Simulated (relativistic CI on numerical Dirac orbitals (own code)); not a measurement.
Forbidden lines of Po VI

Method of calculation: Dirac-Coulomb-Breit CI, KLI orbitals optimised for each configuration, a model potential for QED, valence Slater integrals scaled by 0.85, P86 correlation energy added to each configuration (own radial code, finite nucleus).

Configurations in the expansion (outside the closed core [Xe] 4f14): 5d10.6s, 5d10.6p, 5d10.6d, 5d9.6s2, 5d10.6f, 5d10.5f, 5d10.7s, 5d9.6s.5f, 5d9.6s.6p, 5d10.7p, 5d9.6s.5g, 5d10.7d, 5d10.8s. Double excitations out of closed p, d and f shells are left out; levels of such configurations are missing from the list, as are those of other unlisted configurations, and high levels can miss mixing partners.

```
λ vac (Å)                   Lower                    Upper  Type   A (s⁻¹)        gf  Branching (%)
   498.42    5d10.5f 2F°_7/2 [10]   5d9.6s.5f 2G°_9/2 [61]    E2  1.09e+04  4.04e-06           23.3
   511.60   5d9.6s.6p 4P°_5/2 [8]   5d9.6s.5f 4G°_7/2 [54]    E2  2.76e+04  8.66e-06           10.5
   514.73  5d9.6s.6p 2F°_5/2 [13]   5d9.6s.5f 2G°_9/2 [61]    E2  4.95e+03  1.97e-06           10.6
   517.59    5d10.5f 2F°_7/2 [10]  5d9.6s.5f 2H°_11/2 [56]    E2  2.22e+03  1.07e-06            5.6
   519.78    5d10.5f 2F°_7/2 [10]   5d9.6s.5f 4G°_9/2 [55]    E2  3.04e+03  1.23e-06            3.1
   520.51     5d10.5f 2F°_5/2 [9]   5d9.6s.5f 4G°_7/2 [54]    E2  1.44e+04  4.69e-06            5.5
   521.69   5d9.6s.6p 4P°_5/2 [8]   5d9.6s.5f 4F°_9/2 [50]    E2  3.34e+03  1.36e-06            4.5
   522.65   5d9.6s.6p 4P°_5/2 [8]   5d9.6s.5f 4F°_5/2 [49]    E2  5.14e+04  1.26e-05            4.9
   525.67   5d9.6s.6p 4P°_5/2 [8]   5d9.6s.5f 4F°_7/2 [48]    E2  3.73e+04  1.24e-05           12.2
   526.31   5d9.6s.6p 4P°_5/2 [8]   5d9.6s.5f 4H°_9/2 [46]    E2  2.84e+04  1.18e-05           23.0
   531.96  5d9.6s.6p 4F°_7/2 [12]  5d9.6s.5f 2H°_11/2 [56]    E2  8.24e+03  4.20e-06           20.7
   534.27  5d9.6s.6p 4F°_7/2 [12]   5d9.6s.5f 4G°_9/2 [55]    E2  3.07e+04  1.31e-05           31.1
   536.51  5d9.6s.6p 4F°_7/2 [12]   5d9.6s.5f 4G°_7/2 [54]    E2  1.47e+04  5.06e-06            5.5
   537.54  5d9.6s.6p 2F°_5/2 [13]   5d9.6s.5f 4G°_9/2 [55]    E2  2.18e+04  9.45e-06           22.1
   539.81  5d9.6s.6p 2F°_5/2 [13]   5d9.6s.5f 4G°_7/2 [54]    E2  2.18e+04  7.62e-06            8.3
   543.80   5d9.6s.6p 4P°_5/2 [8]   5d9.6s.5f 4P°_5/2 [43]    E2  2.68e+04  7.13e-06           18.1
   546.08    5d10.5f 2F°_7/2 [10]  5d9.6s.5f 4H°_11/2 [45]    E2  9.84e+03  5.28e-06           10.3
   546.19  5d9.6s.6p 4D°_3/2 [14]   5d9.6s.5f 4G°_7/2 [54]    E2  2.68e+04  9.59e-06           10.1
   547.62  5d9.6s.6p 4F°_7/2 [12]   5d9.6s.5f 4F°_9/2 [50]    E2  6.02e+03  2.70e-06            8.0
   551.05  5d9.6s.6p 2F°_5/2 [13]   5d9.6s.5f 4F°_9/2 [50]    E2  2.00e+04  9.09e-06           26.7
   552.01  5d9.6s.6p 4F°_7/2 [12]   5d9.6s.5f 4F°_7/2 [48]    E2  2.63e+04  9.62e-06            8.6
   552.71  5d9.6s.6p 4F°_7/2 [12]   5d9.6s.5f 4H°_9/2 [46]    E2  3.19e+04  1.46e-05           25.8
   555.50  5d9.6s.6p 2F°_5/2 [13]   5d9.6s.5f 4F°_7/2 [48]    E2  7.16e+03  2.65e-06            2.3
   556.21  5d9.6s.6p 2F°_5/2 [13]   5d9.6s.5f 4H°_9/2 [46]    E2  5.71e+04  2.65e-05           46.2
   562.10  5d9.6s.6p 4F°_7/2 [12]  5d9.6s.5f 4H°_11/2 [45]    E2  6.89e+04  3.92e-05           71.9
   572.03  5d9.6s.6p 4F°_7/2 [12]   5d9.6s.5f 4P°_5/2 [43]    E2  5.18e+03  1.52e-06            3.5
   575.78  5d9.6s.6p 2F°_5/2 [13]   5d9.6s.5f 4P°_5/2 [43]    E2  9.87e+03  2.94e-06            6.7
   583.05  5d9.6s.6p 4D°_3/2 [14]   5d9.6s.5f 4P°_5/2 [43]    E2  5.84e+03  1.79e-06            3.9
   628.98  5d9.6s.6p 4F°_9/2 [16]  5d9.6s.5f 4G°_11/2 [53]    E2  2.11e+04  1.50e-05           34.6
   634.35  5d9.6s.6p 2F°_5/2 [18]   5d9.6s.5f 4G°_9/2 [55]    E2  1.47e+04  8.87e-06           14.9
   639.93  5d9.6s.6p 4F°_9/2 [16]   5d9.6s.5f 4F°_9/2 [50]    E2  1.11e+04  6.81e-06           14.8
   650.53  5d9.6s.6p 4D°_7/2 [20]  5d9.6s.5f 2H°_11/2 [56]    E2  4.65e+03  3.54e-06           11.7
   657.66  5d9.6s.6p 2D°_5/2 [21]   5d9.6s.5f 4G°_9/2 [55]    E2  2.36e+04  1.53e-05           23.9
   659.79  5d9.6s.6p 4F°_9/2 [16]  5d9.6s.5f 4H°_11/2 [45]    E2  1.13e+04  8.86e-06           11.8
   661.06  5d9.6s.6p 2D°_5/2 [21]   5d9.6s.5f 4G°_7/2 [54]    E2  6.97e+03  3.65e-06            2.6
   661.97  5d9.6s.6p 4D°_7/2 [20]  5d9.6s.5f 4G°_11/2 [53]    E2  3.61e+04  2.85e-05           59.4
   671.95  5d9.6s.6p 4F°_9/2 [16]  5d9.6s.5f 4H°_13/2 [44]    E2  5.48e+04  5.19e-05          100.0
   674.10  5d9.6s.6p 4D°_7/2 [20]   5d9.6s.5f 4F°_9/2 [50]    E2  2.70e+04  1.84e-05           36.1
   680.76  5d9.6s.6p 4D°_7/2 [20]   5d9.6s.5f 4F°_7/2 [48]    E2  1.48e+04  8.25e-06            4.8
   696.17  5d9.6s.6p 4D°_7/2 [20]  5d9.6s.5f 4H°_11/2 [45]    E2  4.82e+03  4.20e-06            5.0
   715.82  5d9.6s.6p 2D°_5/2 [21]   5d9.6s.5f 4P°_5/2 [43]    E2  6.99e+03  3.22e-06            4.7
   720.82  5d9.6s.6p 2F°_7/2 [27]   5d9.6s.5f 2G°_9/2 [61]    E2  1.20e+04  9.31e-06           25.6
   761.62  5d9.6s.6p 2F°_7/2 [27]  5d9.6s.5f 2H°_11/2 [56]    E2  1.70e+04  1.77e-05           42.5
   766.31  5d9.6s.6p 2D°_5/2 [32]   5d9.6s.5f 2G°_9/2 [61]    E2  9.75e+03  8.58e-06           20.9
   797.47  5d9.6s.6p 2F°_7/2 [31]  5d9.6s.5f 2H°_11/2 [56]    E2  6.47e+03  7.40e-06           16.2
```

Terms are leading LS components. Brackets give the number of a level in order of energy, since labels repeat. The list gives strong lines, with weight on those to low levels, among the lowest 79 of 119 levels, so that lines to higher ones, which can be the strongest, are missing. Levels whose partners in the same complex of configurations lie outside the list can be far off, and so can their lines. Rates are taken at the computed energies, electric ones in the length gauge.

At this charge configurations can still be misplaced by up to about 7 % of their energy. Levels and lines within the n = 5 or 6 shells can be off by up to 10 % or somewhat more, and those that change n by about 2 %, since core polarisation is missing. Levels that differ in their count of f electrons can be misplaced by several ten thousand cm⁻¹, since the correlation energy of f electrons is missing or only estimated; rates across such gaps can be off by orders of magnitude.

LS names give the leading component of a level, which can be under half, so a name can repeat, a term be missing and a line seem to break the LS rules.

The calculation behind this took 2.2 s (wall time) on one thread of Arm Neoverse N1. The host was shared, so the time is rough.
